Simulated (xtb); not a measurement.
xtb input (GFN2-xTB) for the ZrO2 molecule as a triplet, an excited state (its ground state is a closed-shell singlet):

```bash
xtb mol.xyz --gfn 2 --ohess tight --chrg 0 --uhf 2
```
mol.xyz:
```
3

Zr    -0.01063362     0.00651418     0.03714400
O      1.33679217     0.27687722    -1.14691115
O     -1.34855488    -0.29298342     1.08463784
```

Output:

```
-----------------------------------------------------------
     |                   =====================                   |
     |                           x T B                           |
     |                   =====================                   |
     |                         S. Grimme                         |
     |          Mulliken Center for Theoretical Chemistry        |
     |                    University of Bonn                     |
      -----------------------------------------------------------

   xtb is free software: you can redistribute it and/or modify it under
   the terms of the GNU Lesser General Public License as published by
   the Free Software Foundation, either version 3 of the License, or
   (at your option) any later version.

   xtb is distributed in the hope that it will be useful,
   but WITHOUT ANY WARRANTY; without even the implied warranty of
   MERCHANTABILITY or FITNESS FOR A PARTICULAR PURPOSE.  See the
   GNU Lesser General Public License for more details.

   Cite this work as:
   * C. Bannwarth, E. Caldeweyher, S. Ehlert, A. Hansen, P. Pracht,
     J. Seibert, S. Spicher, S. Grimme, WIREs Comput. Mol. Sci., 2020, 11,
     e01493. DOI: 10.1002/wcms.1493

   for GFN2-xTB:
   * C. Bannwarth, S. Ehlert and S. Grimme., J. Chem. Theory Comput., 2019,
     15, 1652-1671. DOI: 10.1021/acs.jctc.8b01176
   for GFN1-xTB:
   * S. Grimme, C. Bannwarth, P. Shushkov, J. Chem. Theory Comput., 2017,
     13, 1989-2009. DOI: 10.1021/acs.jctc.7b00118
   for GFN0-xTB:
   * P. Pracht, E. Caldeweyher, S. Ehlert, S. Grimme, ChemRxiv, 2019, preprint.
     DOI: 10.26434/chemrxiv.8326202.v1
   for GFN-FF:
   * S. Spicher and S. Grimme, Angew. Chem. Int. Ed., 2020, 59, 15665-15673.
     DOI: 10.1002/anie.202004239

   for ALPB and GBSA implicit solvation:
   * S. Ehlert, M. Stahn, S. Spicher, S. Grimme, J. Chem. Theory Comput.,
     2021, 17, 4250-4261. DOI: 10.1021/acs.jctc.1c00471

   for ddCOSMO and CPCM-X implicit solvation:
   * M. Stahn, S. Ehlert, S. Grimme, J. Phys. Chem. A,
     2023, XX, XXXX-XXXX. DOI: 10.1021/acs.jpca.3c04382

   for DFT-D4:
   * E. Caldeweyher, C. Bannwarth and S. Grimme, J. Chem. Phys., 2017,
     147, 034112. DOI: 10.1063/1.4993215
   * E. Caldeweyher, S. Ehlert, A. Hansen, H. Neugebauer, S. Spicher,
     C. Bannwarth and S. Grimme, J. Chem. Phys., 2019, 150, 154122.
     DOI: 10.1063/1.5090222
   * E. Caldeweyher, J.-M. Mewes, S. Ehlert and S. Grimme, Phys. Chem. Chem. Phys.
     2020, 22, 8499-8512. DOI: 10.1039/D0CP00502A

   for sTDA-xTB:
   * S. Grimme and C. Bannwarth, J. Chem. Phys., 2016, 145, 054103.
     DOI: 10.1063/1.4959605

   in the mass-spec context:
   * V. Asgeirsson, C. Bauer and S. Grimme, Chem. Sci., 2017, 8, 4879.
[...]
 q only:        0.673       0.507       0.947
   full:        1.127       0.850       1.586       5.396
molecular quadrupole (traceless):
                xx          xy          yy          xz          yz          zz
 q only:       -3.150      -1.382       3.730       6.356       1.542      -0.580
  q+dip:       -3.326      -0.850       3.331       7.459       2.338      -0.005
   full:       -4.704      -1.406       4.914      10.306       3.069      -0.210

           -------------------------------------------------
          |                Geometry Summary                 |
           -------------------------------------------------

      molecular mass/u    :      123.2224514
   center of mass at/Å    :        0.1584486       0.1219076       0.2250425
  moments of inertia/u·Å² :        0.1396781E+02   0.8626170E+02   0.1002295E+03
rotational constants/cm⁻¹ :        0.1206891E+01   0.1954243E+00   0.1681903E+00

 * 2 selected distances

     #   Z          #   Z                                           value/Å
     1  40 Zr       2   8 O                                       1.8124447 (min)
     1  40 Zr       3   8 O                                       1.8126925 (max)

 * 1 distinct bonds (by element types)

   Z      Z             #   av. dist./Å        max./Å        min./Å
   8 O   40 Zr          2     1.8125686     1.8126925     1.8124447

           -------------------------------------------------
          |               Frequency Printout                |
           -------------------------------------------------
 projected vibrational frequencies (cm⁻¹)
eigval :       -0.00    -0.00    -0.00    -0.00     0.00     0.00
eigval :      109.56   660.17   677.99
 reduced masses (amu)
   1: 21.76   2: 61.24   3: 62.96   4: 28.21   5: 88.38   6: 22.77   7: 31.26   8: 20.28
   9: 32.81
 IR intensities (km·mol⁻¹)
   1: 33.01   2:  0.44   3:  3.21   4: 35.68   5: 15.13   6: 12.84   7: 68.21   8:  6.30
   9:  0.33
 Raman intensities (Ä⁴*amu⁻¹)
   1:  0.00   2:  0.00   3:  0.00   4:  0.00   5:  0.00   6:  0.00   7:  0.00   8:  0.00
   9:  0.00
 output can be read by thermo (or use thermo option).
 writing <g98.out> molden fake output.
 recommended (thermochemical) frequency scaling factor: 1.0
           -------------------------------------------------
          |             Thermodynamic Functions             |
           -------------------------------------------------

c2v symmetry found (for desy threshold:  0.10E+00) used in thermo

          ...................................................
          :                      SETUP                      :
          :.................................................:
          :  # frequencies                           3      :
          :  # imaginary freq.                       0      :
          :  linear?                             false      :
          :  only rotor calc.                    false      :
          :  symmetry                              c2v      :
          :  rotational number                       2      :
          :  scaling factor                  1.0000000      :
          :  rotor cutoff                   50.0000000 cm⁻¹ :
          :  imag. cutoff                  -20.0000000 cm⁻¹ :
          :.................................................:

    mode    ω/cm⁻¹     T·S(HO)/kcal·mol⁻¹    T·S(FR)/kcal·mol⁻¹   T·S(vib)
   ------------------------------------------------------------------------
Note: The following floating-point exceptions are signalling: IEEE_DENORMAL
normal termination of xtb
       1    109.56    -0.97693 ( 95.84%)    -0.82348 (  4.16%)    -0.97055
   ------------------------------------------------------------------------

   temp. (K)  partition function   enthalpy   heat capacity  entropy
                                   cal/mol     cal/K/mol   cal/K/mol   J/K/mol
 298.15  VIB   2.64                  607.464      3.682      3.946
         ROT  0.133E+05              888.752      2.981     21.847
         INT  0.350E+05             1496.217      6.662     25.793
         TR   0.132E+28             1481.254      4.968     40.322
         TOT                        2977.4707    11.6306    66.1147   276.6241

       T/K    H(0)-H(T)+PV         H(T)/Eh          T*S/Eh         G(T)/Eh
   ------------------------------------------------------------------------
    298.15    0.474490E-02    0.804306E-02    0.314132E-01   -0.233702E-01
   ------------------------------------------------------------------------

         :::::::::::::::::::::::::::::::::::::::::::::::::::::
         ::                  THERMODYNAMIC                  ::
         :::::::::::::::::::::::::::::::::::::::::::::::::::::
         :: total free energy          -9.543519299736 Eh   ::
         ::.................................................::
         :: total energy               -9.520149112859 Eh   ::
         :: zero point energy           0.003298160511 Eh   ::
         :: G(RRHO) w/o ZPVE           -0.026668347388 Eh   ::
         :: G(RRHO) contrib.           -0.023370186878 Eh   ::
         :::::::::::::::::::::::::::::::::::::::::::::::::::::

optimized geometry written to: xtbopt.xyz

           -------------------------------------------------
          | TOTAL ENERGY               -9.520149112859 Eh   |
          | TOTAL ENTHALPY             -9.512106050785 Eh   |
          | TOTAL FREE ENERGY          -9.543519299736 Eh   |
          | GRADIENT NORM               0.000145233875 Eh/α |
          | HOMO-LUMO GAP               1.099784920343 eV   |
           -------------------------------------------------

------------------------------------------------------------------------
------------------------------------------------------------------------
 total:
 SCF:
 ANC optimizer:
 analytical hessian:
```
